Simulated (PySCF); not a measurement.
**Electric field gradients and quadrupole coupling constants**

Compound: C₇H₈N₂.
Geometry (GFN2-xTB, Å), atoms numbered from 1 in this order:
```
atom  x, y, z in Å
C1     2.8300    0.3637   -1.1736
C2     2.1553   -0.3797   -0.5208
C3     1.2965   -1.2205    0.2961
N4     0.3810   -0.4623    1.1208
C5    -0.5423    0.2430    0.6504
C6    -1.4599    0.9582    1.5854
C7    -0.8507    0.4338   -0.8371
C8    -1.4599   -0.7633   -1.3498
N9    -1.9464   -1.7279   -1.7257
H10    3.4496    0.9832   -1.7507
H11    0.7501   -1.9140   -0.3599
H12    1.9210   -1.8042    0.9813
H13   -1.4060    2.0330    1.4156
H14   -1.1840    0.7424    2.6130
H15   -2.4864    0.6372    1.4105
H16    0.0799    0.6172   -1.3839
H17   -1.5349    1.2723   -0.9814
```

Field gradients from the PBE0/pcSseg-1 density (PySCF, non-relativistic), principal values in atomic units, ordered |Vxx| ≤ |Vyy| ≤ |Vzz|:

```tsv
atom	Vxx	Vyy	Vzz
N4	0.4650	0.6085	-1.0735
N9	0.4681	0.4938	-0.9619
```

Task: Find the asymmetry η = (Vxx − Vyy)/Vzz and the couplings χ = eQV/h (234.96 MHz × Q in barn × V in au), with Q(14N) = 0.02044 b.

Result: 
```json
{"atom": "N4", "environment": "imine nitrogen", "nucleus": "14N", "η": "0.13", "χzz (MHz)": "-5.16", "χxx (MHz)": "2.23", "χyy (MHz)": "2.92"}
{"atom": "N9", "environment": "nitrile nitrogen", "nucleus": "14N", "η": "0.03", "χzz (MHz)": "-4.620", "χxx (MHz)": "2.248", "χyy (MHz)": "2.371"}
```

The gradient is axial or nearly so (η below 0.05) at N9. The tensor is traceless: Vxx + Vyy + Vzz = 0.

Task: What is Vzz at N4 in SI units (1 au = 9.71736 × 10²¹ V/m²)?

Result: -1.0735 au = -10.432 × 10²¹ V/m².

Task: What couplings would deuterons (Q(2H) = 0.00286 b) have in place of the hydrogens, at this geometry?

Result: 
```json
{"atom": "H10", "bonded to": "C1", "bond length (Å)": "1.049", "Vzz (au)": "0.3957", "η": "0.01", "χzz (kHz)": "266"}
{"atom": "H11", "bonded to": "C3", "bond length (Å)": "1.100", "Vzz (au)": "0.2792", "η": "0.04", "χzz (kHz)": "188"}
{"atom": "H12", "bonded to": "C3", "bond length (Å)": "1.096", "Vzz (au)": "0.2898", "η": "0.03", "χzz (kHz)": "195"}
{"atom": "H13", "bonded to": "C6", "bond length (Å)": "1.089", "Vzz (au)": "0.3107", "η": "0.04", "χzz (kHz)": "209"}
{"atom": "H14", "bonded to": "C6", "bond length (Å)": "1.086", "Vzz (au)": "0.3136", "η": "0.01", "χzz (kHz)": "211"}
{"atom": "H15", "bonded to": "C6", "bond length (Å)": "1.090", "Vzz (au)": "0.3086", "η": "0.04", "χzz (kHz)": "207"}
{"atom": "H16", "bonded to": "C7", "bond length (Å)": "1.095", "Vzz (au)": "0.2854", "η": "0.01", "χzz (kHz)": "192"}
{"atom": "H17", "bonded to": "C7", "bond length (Å)": "1.092", "Vzz (au)": "0.2984", "η": "0.03", "χzz (kHz)": "201"}
```

Geometry: GFN2-xTB, one conformer, isolated molecule. GFN2-xTB bond lengths can be off by several hundredths of an ångström, more for odd bonds, and the gradients follow them. These gradients aren't converged with respect to the basis.

The run behind these numbers computed NMR shieldings as well. Hardware: an Intel Xeon 6975P-C with one thread (shared host). Cost: 21 s wall, 0.85 GiB resident at most.
